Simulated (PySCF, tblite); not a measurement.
Isomers of C4H11O2P, one GFN2-xTB conformer each. Single-point energies are computed at PBE0/pcSseg-1 (PySCF, gas phase, no added dispersion term), electronic only.

Question: Rank them by PBE0/pcSseg-1 energy, lowest first (kcal/mol).
A. `[CH3:1][CH2:2][P:3](=[O:4])([OH:5])[CH2:6][CH3:7]` with C1–C2–P3–O4 65°, C2–P3–O5–H -126°, C2–P3–C6–C7 -54°
B. `[CH3:1][O:2][CH2:3][P:4]([CH3:5])([CH3:6])=[O:7]` with C1–O2–C3–P4 -70°, O2–C3–P4–C5 -47°
C. `[CH3:1][CH2:2][CH2:3][P@@H:4](=[O:5])[CH2:6][OH:7]` with C1–C2–C3–P4 63°, C2–C3–P4–O5 44°, C3–P4–C6–O7 -71°, P4–C6–O7–H -50°
D. `[CH3:1][CH2:2][CH2:3][P@@:4]([CH3:5])(=[O:6])[OH:7]` with C1–C2–C3–P4 -60°, C2–C3–P4–C5 -51°, C3–P4–O7–H -128°
E. `[CH3:1][P@@H:2](=[O:3])[CH2:4][CH2:5][CH2:6][OH:7]` with C1–P2–C4–C5 -170°, P2–C4–C5–C6 -57°, C4–C5–C6–O7 -52°, C5–C6–O7–H -63°
F. `[CH3:1][CH:2]([CH3:3])[P@@:4]([CH3:5])(=[O:6])[OH:7]` with C1–C2–P4–C5 53°, C2–P4–O7–H -120°

Answer: F (0.0), D (1.1), A (1.2), E (33.2), B (35.3), C (37.5).

Neighbours under 2.5 kcal/mol apart (CC(C)[P@@](C)(=O)O and CCC[P@@](C)(=O)O; CCC[P@@](C)(=O)O and CCP(=O)(O)CC; C[P@@H](=O)CCCO and COCP(C)(C)=O; COCP(C)(C)=O and CCC[P@@H](=O)CO) can change places with a better method, another conformer or zero-point energy. GFN2-xTB itself gives, in the same order: 0.0, 1.6, 1.8, 30.4, 33.8, 30.7. Both levels put the same isomer lowest; measured from each level's own lowest isomer, the values differ by up to 6.8 kcal/mol (CCC[P@@H](=O)CO: 30.7 against 37.5).

Question: Which frontier levels, dipoles and rotational constants go with these structures?

Answer: 
```csv
SMILES,"HOMO (eV, PBE0/pcSseg-1)",LUMO (eV),dipole (D),"A, B, C (MHz)"
CC(C)[P@@](C)(=O)O,-7.61,1.03,2.67,"2766, 1815, 1603"
CCC[P@@](C)(=O)O,-7.70,1.02,2.60,"3277, 1494, 1464"
CCP(=O)(O)CC,-7.59,0.99,2.73,"2298, 2023, 1495"
C[P@@H](=O)CCCO,-7.53,0.94,4.01,"3758, 1259, 1195"
COCP(C)(C)=O,-6.90,0.99,2.89,"3298, 1479, 1455"
CCC[P@@H](=O)CO,-7.52,0.86,3.10,"4262, 1241, 1145"
```

Question: What happens when harmonic zero-point energies from GFN2-xTB frequencies are added?

Answer: 
```csv
SMILES,ZPE (kcal/mol),electronic (kcal/mol),with ZPE (kcal/mol)
CC(C)[P@@](C)(=O)O,92.6,0.0,0.0
CCC[P@@](C)(=O)O,92.9,1.1,1.4
CCP(=O)(O)CC,92.9,1.2,1.6
C[P@@H](=O)CCCO,92.2,33.2,32.9
COCP(C)(C)=O,91.5,35.3,34.2
CCC[P@@H](=O)CO,92.5,37.5,37.4
```

The zero-point energies span 1.4 kcal/mol. The order is unchanged.

Question: As an exercise, what shares would exp(−E/RT) give at 1000 K from these electronic energies alone (no entropy, no degeneracies)?

Answer: RT = 1.987 kcal/mol: CC(C)[P@@](C)(=O)O 47.2 %, CCC[P@@](C)(=O)O 26.8 %, CCP(=O)(O)CC 26.0 %, C[P@@H](=O)CCCO under 0.1 %, COCP(C)(C)=O under 0.1 %, CCC[P@@H](=O)CO under 0.1 %.

Wall times with 18 atoms in the input, where recorded: PBE0/pcSseg-1 NMR shielding in PySCF (6 runs), 22 to 87 s each. They ran on one thread of various AMD EPYC, Arm Neoverse and Intel Xeon processors (where recorded). The times give a sense of scale. Some hosts were shared with other jobs, which can slow a run.
